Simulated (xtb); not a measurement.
xtb input (GFN-FF; this force field has no electronic spin state, so `--uhf 2` has no effect and the result does not describe triplet SnCl2):

```bash
xtb mol.xyz --gfnff --opt tight --chrg 0 --uhf 2
```
mol.xyz:
```
3

Sn    -0.01876508     0.00590303     0.48822962
Cl     1.34296491     1.56781976    -0.68648957
Cl    -1.28777351    -1.58518162    -0.74947989
```

End of the output:

```
         :::::::::::::::::::::::::::::::::::::::::::::::::::::
         ::                     SUMMARY                     ::
         :::::::::::::::::::::::::::::::::::::::::::::::::::::
         :: total energy              -0.083338853091 Eh    ::
         :: gradient norm              0.000106037365 Eh/a0 ::
         ::.................................................::
         :: bond energy               -0.070017322106 Eh    ::
         :: angle energy               0.000110017820 Eh    ::
         :: torsion energy             0.000000000000 Eh    ::
         :: repulsion energy           0.019547063920 Eh    ::
         :: electrostat energy        -0.031304846932 Eh    ::
         :: dispersion energy         -0.001673765793 Eh    ::
         :: HB energy                  0.000000000000 Eh    ::
         :: XB energy                  0.000000000000 Eh    ::
         :: bonded atm energy          0.000000000000 Eh    ::
         :: external energy            0.000000000000 Eh    ::
         :: add. restraining           0.000000000000 Eh    ::
         :: total charge               0.000000000000 e     ::
         :::::::::::::::::::::::::::::::::::::::::::::::::::::

           -------------------------------------------------
          |                Property Printout                |
           -------------------------------------------------

molecular dipole:
                 x           y           z       tot (Debye)
 q only:       -0.043       0.014       1.121       2.851
           -------------------------------------------------
          |                Geometry Summary                 |
           -------------------------------------------------

      molecular mass/u    :      189.6159877
   center of mass at/Å    :       -0.0057636       0.0018131       0.1499576
  moments of inertia/u·Å² :        0.1126211E+03   0.2057197E+03   0.3183408E+03
rotational constants/cm⁻¹ :        0.1496845E+00   0.8194466E-01   0.5295467E-01

optimized geometry written to: xtbopt.xyz

           -------------------------------------------------
          | TOTAL ENERGY               -0.083338853091 Eh   |
          | GRADIENT NORM               0.000106037365 Eh/α |
           -------------------------------------------------
########################################################################
[WARNING] Runtime exception occurred
-1- gfnff_setup: Could not read topology file.
########################################################################

------------------------------------------------------------------------
------------------------------------------------------------------------
 total:
 SCF:
 ANC optimizer:
```
